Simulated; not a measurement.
Frontier orbitals of C₇H₁₉GaN₂O, SMILES `CC(C)[O][Ga]([N](C)C)[N](C)C`.

Total charge 0; spin multiplicity 1. Correlated methods include outer-core shells of Ga, which these sets cover unevenly. Scalar relativity is left out up to krypton. Geometry: relaxed with PBE0-D4/def2-TZVP. It is one conformer, not always the lowest. Basis def2-TZVPP.

```json
{"functional": "PBE", "HOMO (eV)": "-4.60", "LUMO (eV)": "-0.66", "gap (eV)": "3.94"}
{"functional": "PBE0", "HOMO (eV)": "-5.86", "LUMO (eV)": "0.27", "gap (eV)": "6.13"}
{"functional": "BHLYP", "HOMO (eV)": "-7.07", "LUMO (eV)": "1.10", "gap (eV)": "8.17"}
{"functional": "ωB97X-V", "HOMO (eV)": "-8.20", "LUMO (eV)": "2.23", "gap (eV)": "10.43"}
{"functional": "ωB97M-V", "HOMO (eV)": "-8.14", "LUMO (eV)": "1.92", "gap (eV)": "10.06"}
```

From PBE to PBE0 the HOMO moves by −1.25 eV and the LUMO by +0.92 eV, and with ωB97M-V by −3.54 and +2.58 eV, so the gap grows from 3.95 to 10.06 eV with exact exchange. A positive LUMO is unbound and depends on the basis.

Wall times of runs on this molecule (30 atoms): PBE0-D4/def2-TZVPP single point, 2.2 s; PBE0-D4/def2-TZVP relaxation, 34 s. They ran on one NVIDIA H100 GPU, with 11 threads of AMD EPYC 7R13. The hosts were shared, so the times are rough. The program was a development build.
